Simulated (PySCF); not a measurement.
Molecule: `Nc1ccccc1Br`, C6H6BrN.

Cartesian coordinates in Å; atom numbers follow the order of the lines, from 1:
```xyz
14

N     1.632   -1.420   -0.288
C     0.281   -1.204   -0.294
C    -0.630   -2.277   -0.226
C    -2.001   -2.064   -0.187
C    -2.522   -0.771   -0.216
C    -1.645    0.308   -0.288
C    -0.271    0.093   -0.327
Br    0.894    1.583   -0.437
H     2.224   -0.651   -0.575
H     1.958   -2.342   -0.536
H    -0.232   -3.295   -0.198
H    -2.672   -2.925   -0.134
H    -3.599   -0.599   -0.186
H    -2.022    1.332   -0.317
```

Geometry PBE0-D3(BJ)/def2-SVP throughout; GIAO in PySCF, gas phase, one conformer, non-relativistic; equivalent atoms averaged; functional PBE0.

For orientation, 6-31G gives these absolute shieldings σ: N1 200.0, C2 62.8, C4 74.9, C5 86.0, C3 89.8, Br8 2377.5, H14 25.52, H11 26.21, H9/H10 29.55 ppm.

A run gave: N1 190.0, C2 35.9, C4 53.1, C5 65.6, C3 69.7, Br8 2254.7, H14 24.01, H11 24.78, H9/H10 27.75 ppm (absolute shieldings σ).

Which basis set was used in that run?
A. def2-SVP
B. pcSseg-0
C. def2-TZVP
D. pcSseg-1

Answers

C. Br8 tells them apart best: def2-TZVP gives 2254.7, pcSseg-0 gives 2285.1, pcSseg-1 gives 2200.0, def2-SVP gives 2278.8 ppm.

Wall times with 14 atoms in the input: PBE0/pcSseg-0 NMR shielding, 9.9 s; PBE0/6-31G NMR shielding, 14 s; PBE0/def2-SVP NMR shielding, 23 s; PBE0/pcSseg-1 NMR shielding, 23 s; PBE0/def2-TZVP NMR shielding, 52 s. They ran on one thread (processor not recorded). The times give a sense of scale, and aren't a controlled comparison.
